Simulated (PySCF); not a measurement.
# Static response to an electric field

C4H9O2P.
Atom-mapped SMILES: `[CH2:1]=[C:2]([CH3:3])[P@@:4]([CH3:5])(=[O:6])[OH:7]` (hydrogens: H8, H9 on C1; H10, H11, H12 on C3; H13, H14, H15 on C5; H16 on O7)

Cartesian coordinates in Å at the GFN2-xTB level; atoms count from 1:
```
atom  x, y, z in Å
C1     1.3700   -1.4875   -0.7441
C2     0.8252   -0.4655   -0.1061
C3     1.5681    0.6436    0.5577
P4    -0.9960   -0.4235   -0.0060
C5    -1.5300    1.2332   -0.5708
O6    -1.6897   -1.5598   -0.6228
O7    -1.2922   -0.3538    1.5878
H8     2.4371   -1.6095   -0.8430
H9     0.7410   -2.2364   -1.1953
H10    2.6218    0.3944    0.6639
H11    1.4859    1.5575   -0.0307
H12    1.1410    0.8379    1.5401
H13   -2.6170    1.2286   -0.6049
H14   -1.1852    2.0054    0.1084
H15   -1.1425    1.4092   -1.5705
H16   -1.7453   -1.1648    1.8248
```

Level: CAM-B3LYP/def2-SVPD (PySCF), static field, nuclei fixed, core orbitals frozen in the response. The polarisability tensor in these axes (au):

```
x   82.60 -5.10 -2.12
y   -5.10 80.87  6.14
z   -2.12  6.14 67.80
```

Problem. Give the principal values, the mean and the anisotropy Δα = √{½[(α1 − α2)² + (α2 − α3)² + (α1 − α3)²]}.

Solution. Principal values 65.36, 77.42 and 88.48 au; mean 77.09 au = 11.42 Å³ = 12.71 × 10⁻⁴⁰ C²·m²/J; Δα = 20.02 au (26 % of the mean).

Problem. What is the dipole moment, and where does it point?

Solution. (1.97, 2.30, 0.78) D, 3.13 D in size, pointing from the negative to the positive side. Measured along this direction, the outermost atoms are O6 at the negative end and H10 and H11 at the positive end.

Problem. How large is μ²/3kT at 250 K beside α?

Solution. In Gaussian units μ²/3kT = 94.45 Å³ against 11.42 Å³, a ratio of 8.27; the Debye molar polarisation (4π/3)N_A(α + μ²/3kT) is 267.1 cm³/mol, leaving out the vibrational part.

Problem. Give the eigenvalues of the traceless quadrupole moment Θ = ½Σq(3rr − r²1), origin at the centre of nuclear charge.

Solution. -11.50, 4.96, 6.54 D·Å. The values depend on the origin, since the dipole doesn't vanish. The electronic extent ⟨r²⟩ about the same centre is 900 bohr², a root-mean-square distance of 1.98 Å for the 64 electrons.

Problem. What would n − 1 = 2πNα be for an ideal gas of these molecules at 350 K and 1 atm, electronic part alone?

Solution. N = p/kT = 2.0968 × 10¹⁹ cm⁻³, so n − 1 = 2π × N × 11.42 × 10⁻²⁴ cm³ = 1505 × 10⁻⁶ at long wavelengths, for an ideal gas.

Problem. Find the Langevin capture rate constant for NH4+ (18.034 u) meeting this molecule (120.034 u), k = 2.342 × 10⁻⁹ cm³/s × √(α in Å³ / reduced mass in u).

Solution. The reduced mass is 15.68 u, so k = 2.00 × 10⁻⁹ cm³/s. The formula leaves out the permanent dipole, which adds to the capture rate.

Isolated species at its GFN2-xTB geometry (one conformer only).

Cost: the TDDFT CAM-B3LYP/def2-SVPD run behind this (16 atoms in its input) took 2.2 min of wall time on one thread (processor not recorded).
